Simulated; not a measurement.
The numbers below are computed, except where a source is named.
The palladium ion Pd14+, 32 electrons, occupied as [Ar] 3d9 4s2 4p2 4f1 (not the ground configuration).

Code: a radial shooting solver on a logarithmic mesh with Libxc functionals. Model: Dirac Kohn-Sham, PBE, spin-unpolarised, spherical densities, point nucleus; open shells fill j = l - 1/2 first.

Energy parts (eV):
total: -134998.808
kinetic: 141156.943
electron-nucleus: -315770.976
Hartree: 43188.497
exchange-correlation: -3573.271

Orbitals (lengths in bohr, moments of r in powers of bohr):
orbital  occ.  eigenvalue (eV)     <r^2>      <r^4>  small-component weight
1s1/2       2        -24527.40  0.001371  4.883e-06                2.83e-02
2s1/2       2        -3896.753   0.02244  0.0008680                5.92e-03
2p1/2       2        -3642.612   0.01680  0.0005671                5.93e-03
2p3/2       4        -3482.911   0.01813  0.0006493                5.70e-03
3s1/2       2        -980.4123    0.1596    0.03876                1.70e-03
3p1/2       2        -880.5598    0.1542    0.03797                1.65e-03
3p3/2       4        -851.5950    0.1627    0.04211                1.59e-03
3d3/2       4        -676.9085    0.1407    0.03622                1.48e-03
3d5/2       5        -670.9899    0.1431    0.03740                1.47e-03
4s1/2       2        -374.7364    0.7752     0.8455                5.61e-04
4p1/2       2        -339.0899    0.8243     0.9711                5.26e-04
4p3/2       0        -332.2135    0.8567      1.047                5.13e-04
4d3/2       0        -273.3800    0.9609      1.367                4.44e-04
4d5/2       0        -272.0909    0.9709      1.394                4.41e-04
4f5/2       1        -208.6865     1.075      1.828                3.06e-04
4f7/2       0        -208.5086     1.078      1.837                3.06e-04
5s1/2       0        -195.7218     2.566      8.851                2.62e-04
5p1/2       0        -180.7285     2.779      10.45                2.48e-04
5p3/2       0        -178.1096     2.859      11.05                2.44e-04
5f5/2       0        -126.6986     3.902      21.68                1.71e-04
5f7/2       0        -126.6090     3.909      21.75                1.70e-04

The highest occupied level is 4f5/2 at -208.69 eV. The configuration is held as typed, so some empty levels lie below it. The density falls to 0.001 e/bohr^3 at r = 2.04 bohr. Summed over all electrons, <r^2> = 6.985 bohr^2, which gives a Langevin (diamagnetic) susceptibility term of -5.53 x 10^-6 cm^3/mol.

Cost: the run behind this took 0.13 s on one thread (processor not recorded).
